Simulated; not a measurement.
Program: an electronic-structure code.

The input (input.yaml):

```yaml
crystal:
  periodic: [false, false, false]
  atoms:
    - { symbol: S, position_ang: [-2.026404, 0.142214, -0.560932] }
    - { symbol: Si, position_ang: [-0.107424, 0.361194, 0.39185] }
    - { symbol: Se, position_ang: [1.081534, -1.615535, 0.311628] }
    - { symbol: H, position_ang: [-1.522516, -0.242539, -1.769816] }
    - { symbol: H, position_ang: [0.748411, 1.412069, -0.240521] }
    - { symbol: H, position_ang: [-0.470074, 0.769396, 1.781167] }
    - { symbol: H, position_ang: [2.357773, -0.894798, 0.040824] }
magnetization:
  spin_polarized: true
  initial_magnetization: 1
basis:
  gaussian: { orbitals: def2-mTZVP }
hamiltonian:
  xc: pbe
  dispersion: d4
neb:
  order_check: false
  images: 2
  f_tol: 0.03
  max_iterations: 8
  climbing: true
  final_atoms:
    - { symbol: S, position_ang: [-2.14862807, -0.0244008, -0.45546412] }
    - { symbol: Si, position_ang: [-0.31247723, 1.19780832, -0.40494632] }
    - { symbol: Se, position_ang: [1.37916375, -0.9265827, -0.09697648] }
    - { symbol: H, position_ang: [-2.29249729, -0.05096811, -1.81243285] }
    - { symbol: H, position_ang: [1.19849677, -1.36743777, 1.31845605] }
    - { symbol: H, position_ang: [-0.37090446, 1.27026176, 1.12959933] }
    - { symbol: H, position_ang: [2.60814654, -0.1666797, 0.27596437] }
  initial_path:
    images:
      - { positions_ang: [[-2.026404, 0.142214, -0.560932], [-0.107424, 0.361194, 0.39185], [1.081534, -1.615535, 0.311628], [-1.522516, -0.242539, -1.769816], [0.748411, 1.412069, -0.240521], [-0.470074, 0.769396, 1.781167], [2.357773, -0.894798, 0.040824]] }
      - { positions_ang: [[-2.03323843, 0.16646841, -0.46514196], [-0.16174007, 0.45338559, 0.48056916], [1.15885201, -1.32093611, 0.03101795], [-1.47080223, 0.13119578, -1.72448772], [0.59723466, 0.58808711, -0.81887723], [-0.39653759, 0.589036, 1.91960869], [2.36753164, -0.67523577, 0.53151111]] }
      - { positions_ang: [[-2.07397978, 0.11093014, -0.429986], [-0.23009115, 0.73225703, 0.21497039], [1.25806193, -1.09128534, -0.10518354], [-1.72746266, 0.19505275, -1.73869334], [0.74726326, -0.33841514, -0.29921821], [-0.36348108, 0.75599125, 1.70241947], [2.45098949, -0.43252967, 0.60989123]] }
      - { positions_ang: [[-2.14862807, -0.0244008, -0.45546412], [-0.31247723, 1.19780832, -0.40494632], [1.37916375, -0.9265827, -0.09697648], [-2.29249729, -0.05096811, -1.81243285], [1.19849677, -1.36743777, 1.31845605], [-0.37090446, 1.27026176, 1.12959933], [2.60814654, -0.1666797, 0.27596437]] }
```

Launched with:

```bash
$ dft run input.yaml --threads 2 --pin off --max-ram 3072MiB --backend cpu --events-out ev --progress --plain --runs-dir out
```

What happens when this is run?

The input was rejected before any iteration.

```
Error: a molecule whose nuclei and cores have a total charge of 68 cannot have a net charge of 0 together with 1 unpaired electrons
```

The PBE-D4/def2-mTZVP path search behind this (7 atoms in its input) lasted 0.03 s of wall time on 2 threads of Intel Xeon at 2.8 GHz (Skylake/Cascade Lake), with a peak memory of 0.054 GiB. The host was shared, so the time is rough. The program was a development build.
